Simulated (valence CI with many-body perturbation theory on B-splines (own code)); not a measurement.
Mt102+: E2, M1, M2 decay

Calculated by configuration interaction combined with many-body perturbation theory (CI+MBPT): five valence electrons over a frozen Dirac-Fock core [He], radial functions for each j: 11 s, 11 p, 10 d, 8 f, 5 g, 2 h, with the one-electron correlation potential Σ1, the two-electron term Σ2, the three-electron term Σ3, Breit, model QED; selected CI, second order for the rest, scaled by the run's own slope (own B-spline code, finite nucleus).

No measured spectrum was set against this ion. As an estimate, large intervals hold to a few tenths of a per cent, small ones and those within an open d or f shell to about a per cent. Among the levels kept, up to 4900 cm⁻¹ of a level comes from second order outside the variational space, and about a tenth of that is noise between levels of different J, which matters for small intervals.

Lines 1 to 50 of 99 in falling wavelength, among levels below 284180 × 10³ cm⁻¹, chosen from the decays that carry over 1 % of a level's rate. Wavelengths and rates use the calculated energies. Electric multipoles are in the length gauge, E1 and E2 with the static RPA response of the core. S is in atomic units (e²a₀⁴ for E2 and M2, e²a₀⁶ for E3), for M1 in squared Bohr magnetons. Weak lines are less certain than strong ones. Lines between different terms over intervals too small for the method are left out, as are lines whose strength nearly cancels. The highest levels of a list are the least certain.

Levels are named by their leading jj configuration (3d3/2^4 stands for four electrons in 3d with j = 3/2), which in mixed levels can hold well under half, so a name can repeat and another be missing. Letters in brackets count levels of one name in rising energy.

```
λ vac (nm)                               Upper                        Lower  Type   A (s⁻¹)  S (a.u.)
    0.3327      (2s 2p1/2^2 2p3/2 3d5/2) J=9/2  (2s 2p1/2^2 2p3/2 3s) J=5/2    E2  6.90e+10  2.51e-04
    0.3319      (2s^2 2p1/2 2p3/2 3d5/2) J=9/2  (2s^2 2p1/2 2p3/2 3s) J=5/2    E2  6.99e+10  2.51e-04
    0.2441        (2s^2 2p1/2^2 6h11/2) J=11/2   (2s^2 2p1/2^2 4f7/2) J=7/2    E2  3.53e+12  3.28e-03
    0.2394          (2s^2 2p1/2^2 6h9/2) J=9/2   (2s^2 2p1/2^2 4f5/2) J=5/2    E2  3.41e+12  2.40e-03
    0.1298          (2s^2 2p1/2 2p3/2^2) J=3/2   (2s^2 2p1/2^2 2p3/2) J=3/2    M1  6.79e+12  2.20e+00
    0.1298          (2s^2 2p1/2 2p3/2^2) J=3/2   (2s^2 2p1/2^2 2p3/2) J=3/2    E2  7.27e+10  9.55e-07
    0.1296          (2s^2 2p1/2 2p3/2^2) J=5/2   (2s^2 2p1/2^2 2p3/2) J=3/2    M1  1.12e+12  5.42e-01
    0.1296          (2s^2 2p1/2 2p3/2^2) J=5/2   (2s^2 2p1/2^2 2p3/2) J=3/2    E2  2.51e+11  4.92e-06
    0.1293  (2s^2 2p1/2 2p3/2 3p3/2) J=5/2 [a]   (2s^2 2p1/2^2 3p3/2) J=3/2    M1  4.23e+12  2.03e+00
    0.1292  (2s^2 2p1/2 2p3/2 3p3/2) J=1/2 [a]   (2s^2 2p1/2^2 3p3/2) J=3/2    M1  3.15e+12  5.04e-01
    0.1292  (2s^2 2p1/2 2p3/2 3p3/2) J=3/2 [a]   (2s^2 2p1/2^2 3p3/2) J=3/2    M1  1.66e+12  5.31e-01
    0.1292      (2s^2 2p1/2 2p3/2 3p1/2) J=1/2   (2s^2 2p1/2^2 3p1/2) J=1/2    M1  4.58e+12  7.32e-01
    0.1292  (2s^2 2p1/2 2p3/2 3d5/2) J=7/2 [a]   (2s^2 2p1/2^2 3d5/2) J=5/2    M1  4.08e+12  2.61e+00
    0.1292  (2s^2 2p1/2 2p3/2 3p1/2) J=3/2 [a]   (2s^2 2p1/2^2 3p1/2) J=1/2    M1  3.10e+12  9.91e-01
    0.1291      (2s^2 2p1/2 2p3/2 3d5/2) J=9/2   (2s^2 2p1/2^2 3d5/2) J=5/2    E2  1.37e+11  4.38e-06
    0.1289                (2s^2 2p3/2^3) J=3/2   (2s^2 2p1/2 2p3/2^2) J=1/2    M1  1.71e+12  5.45e-01
    0.1285  (2s^2 2p1/2 2p3/2 3p3/2) J=3/2 [b]   (2s^2 2p1/2^2 3p3/2) J=3/2    M1  2.95e+12  9.28e-01
    0.1281          (2s^2 2p1/2 2p3/2^2) J=1/2   (2s^2 2p1/2^2 2p3/2) J=3/2    M1  3.48e+12  5.42e-01
    0.1281          (2s^2 2p1/2 2p3/2^2) J=1/2   (2s^2 2p1/2^2 2p3/2) J=3/2    E2  1.90e+11  1.17e-06
    0.1276  (2s^2 2p1/2 2p3/2 3p1/2) J=3/2 [b]   (2s^2 2p1/2^2 3p1/2) J=1/2    M1  1.52e+12  4.68e-01
    0.1275                (2s^2 2p3/2^3) J=3/2   (2s^2 2p1/2 2p3/2^2) J=5/2    M1  1.77e+12  5.45e-01
    0.1275                (2s^2 2p3/2^3) J=3/2   (2s^2 2p1/2 2p3/2^2) J=5/2    E2  4.06e+11  4.89e-06
    0.1273                (2s^2 2p3/2^3) J=3/2   (2s^2 2p1/2 2p3/2^2) J=3/2    M1  7.02e+12  2.15e+00
    0.1222      (2s 2p1/2^2 2p3/2 3d5/2) J=9/2   (2s^2 2p1/2^2 3d5/2) J=5/2    M2  3.66e+10  8.90e-07
    0.1176          (2s^2 2p1/2^2 5g9/2) J=9/2   (2s^2 2p1/2^2 3d5/2) J=5/2    E2  1.31e+13  2.63e-04
    0.1169          (2s^2 2p1/2^2 4d3/2) J=3/2      (2s^2 2p1/2^2 3s) J=1/2    E2  8.84e+12  6.89e-05
    0.1118          (2s^2 2p1/2^2 5g7/2) J=7/2   (2s^2 2p1/2^2 3d3/2) J=3/2    E2  1.24e+13  1.54e-04
    0.1007          (2s^2 2p1/2^2 6g9/2) J=9/2   (2s^2 2p1/2^2 3d5/2) J=5/2    E2  9.62e+12  8.90e-05
   0.09629          (2s^2 2p1/2^2 6g7/2) J=7/2   (2s^2 2p1/2^2 3d3/2) J=3/2    E2  9.20e+12  5.44e-05
   0.06769      (2s^2 2p1/2 2p3/2 3p1/2) J=1/2   (2s^2 2p1/2 2p3/2^2) J=1/2    M1  1.26e+12  2.89e-02
   0.06768  (2s^2 2p1/2 2p3/2 3p1/2) J=3/2 [a]   (2s^2 2p1/2 2p3/2^2) J=1/2    E2  2.05e+12  1.04e-06
   0.06768  (2s^2 2p1/2 2p3/2 3p1/2) J=3/2 [a]   (2s^2 2p1/2 2p3/2^2) J=1/2    M1  7.23e+11  3.32e-02
   0.06766      (2s^2 2p1/2 2p3/2 3p1/2) J=5/2   (2s^2 2p1/2 2p3/2^2) J=1/2    E2  4.78e+12  3.63e-06
   0.06740          (2s^2 2p1/2^2 3p1/2) J=1/2   (2s^2 2p1/2^2 2p3/2) J=3/2    E2  2.45e+13  6.08e-06
   0.06740          (2s^2 2p1/2^2 3p1/2) J=1/2   (2s^2 2p1/2^2 2p3/2) J=3/2    M1  3.78e+12  8.57e-02
   0.06729      (2s^2 2p1/2 2p3/2 3p1/2) J=1/2   (2s^2 2p1/2 2p3/2^2) J=5/2    E2  4.95e+12  1.22e-06
   0.06728  (2s^2 2p1/2 2p3/2 3p1/2) J=3/2 [a]   (2s^2 2p1/2 2p3/2^2) J=5/2    M1  2.47e+12  1.11e-01
   0.06728  (2s^2 2p1/2 2p3/2 3p1/2) J=3/2 [a]   (2s^2 2p1/2 2p3/2^2) J=5/2    E2  5.48e+11  2.70e-07
   0.06726      (2s^2 2p1/2 2p3/2 3p1/2) J=5/2   (2s^2 2p1/2 2p3/2^2) J=5/2    E2  1.38e+13  1.02e-05
   0.06726      (2s^2 2p1/2 2p3/2 3p1/2) J=5/2   (2s^2 2p1/2 2p3/2^2) J=5/2    M1  1.79e+12  1.21e-01
   0.06726  (2s^2 2p1/2 2p3/2 3p1/2) J=3/2 [b]   (2s^2 2p1/2 2p3/2^2) J=1/2    E2  2.74e+12  1.35e-06
   0.06726  (2s^2 2p1/2 2p3/2 3p1/2) J=3/2 [b]   (2s^2 2p1/2 2p3/2^2) J=1/2    M1  5.21e+11  2.35e-02
   0.06724      (2s^2 2p1/2 2p3/2 3p1/2) J=1/2   (2s^2 2p1/2 2p3/2^2) J=3/2    E2  7.44e+12  1.83e-06
   0.06724      (2s^2 2p1/2 2p3/2 3p1/2) J=1/2   (2s^2 2p1/2 2p3/2^2) J=3/2    M1  3.21e+12  7.24e-02
   0.06723  (2s^2 2p1/2 2p3/2 3p1/2) J=3/2 [a]   (2s^2 2p1/2 2p3/2^2) J=3/2    E2  1.39e+13  6.84e-06
   0.06722      (2s^2 2p1/2 2p3/2 3p1/2) J=5/2   (2s^2 2p1/2 2p3/2^2) J=3/2    E2  3.45e+12  2.54e-06
   0.06687  (2s^2 2p1/2 2p3/2 3p1/2) J=3/2 [b]   (2s^2 2p1/2 2p3/2^2) J=5/2    E2  1.33e+13  6.36e-06
   0.06687  (2s^2 2p1/2 2p3/2 3p1/2) J=3/2 [b]   (2s^2 2p1/2 2p3/2^2) J=5/2    M1  5.88e+11  2.61e-02
   0.06682  (2s^2 2p1/2 2p3/2 3p1/2) J=3/2 [b]   (2s^2 2p1/2 2p3/2^2) J=3/2    E2  1.88e+12  8.93e-07
   0.06682  (2s^2 2p1/2 2p3/2 3p1/2) J=3/2 [b]   (2s^2 2p1/2 2p3/2^2) J=3/2    M1  1.80e+12  7.97e-02
```

Run time: a run of the calculation behind this took 88 s on one thread of Arm Neoverse V1. The host was shared, so the time is rough.
